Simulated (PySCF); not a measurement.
## SMILES O=C[C@H]1CCC[Si@@H]1F, C₅H₉FOSi

Geometry:
```tsv
atom	x (Å)	y (Å)	z (Å)
O1	-1.613	-1.986	-0.549
C2	-1.880	-0.955	0.011
C3	-0.919	-0.054	0.687
C4	0.428	-0.734	0.975
C5	1.304	-0.643	-0.272
C6	1.310	0.814	-0.752
Si7	-0.473	1.399	-0.495
F8	-0.548	2.778	0.353
H9	-2.924	-0.578	0.032
H10	-1.386	0.331	1.595
H11	0.918	-0.223	1.806
H12	0.270	-1.777	1.254
H13	2.316	-0.996	-0.065
H14	0.875	-1.280	-1.047
H15	1.992	1.406	-0.137
H16	1.669	0.883	-1.777
H17	-1.346	1.629	-1.629
```

Theory: PySCF, TDDFT CAM-B3LYP/def2-SVPD circular dichroism and optical rotation, one conformer, gas phase. Geometry: GFN2-xTB.

The molecule is flexible and this is one conformer; a measurement averages over conformers.

Stereocentres: C3 R, Si7 S.

Q: What is the specific rotation at 633, 589.3, 546, 436, 405, 365, 355 nm?

A: [α] in deg dm⁻¹ (g/mL)⁻¹:
```csv
λ (nm),origin-invariant length gauge,modified velocity gauge,length gauge (centre of mass),isotropic polarisability (au)
633,+83.4,+81.5,+84.2,83.0
589.3,+102.9,+100.5,+103.8,83.3
546,+130.6,+127.3,+131.6,83.6
436,+298.2,+288.9,+299.9,85.1
405,+416.1,+402.0,+418.0,85.8
365,+729.5,+701.8,+731.7,86.9
355,+870.2,+836.2,+872.5,87.3
```

Q: And for the mirror image at 589.3 nm?

A: -102.9 deg dm⁻¹ (g/mL)⁻¹ (origin-invariant length gauge): the same size and the opposite sign.

Q: What is the molar rotation [Φ] = [α]·M/100 of the geometry above at 589.3 nm?

A: With M = 132.21 g/mol, +136.0 deg cm² dmol⁻¹ (origin-invariant length gauge).

The first excitation lies at 4.44 eV (279 nm) with R = +11.4 × 10⁻⁴⁰ esu² cm² (velocity form).

The PySCF run behind this (17 atoms in its input) took 2.5 min of wall time on one thread of Arm Neoverse V1, with a peak memory of 1.1 GiB. The host was shared with other jobs.
